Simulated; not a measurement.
The gradient vanishes at this geometry of CH3Be, reached from a start meant as Be(Me). During the relaxation one H moved from C to Be, so the structure is H–Be–CH2 (point group Cs).

```xyz
5

Be    -1.2268     0.0132    -0.6622
C      0.4309     0.1279    -0.0452
H      0.9512    -0.1727     0.8536
H     -1.1824    -0.6079     0.6627
H      1.0270     0.6394    -0.8089
```
Charge 0, spin multiplicity 4.

**Question.** Is this stationary point a minimum or a saddle point for B3LYP (VWN5)/def2-TZVP, unrestricted? Give the evidence from the Hessian.

**Answer.** Minimum. Vibrational wavenumbers (cm⁻¹): 463, 639, 666, 737, 742, 1258 (the lowest ones). At this level the state lies 97.2 kcal/mol above the end found at multiplicity 2, which keeps the methyl group (Be–CH3, C3v). At this point <S²> = 3.76.
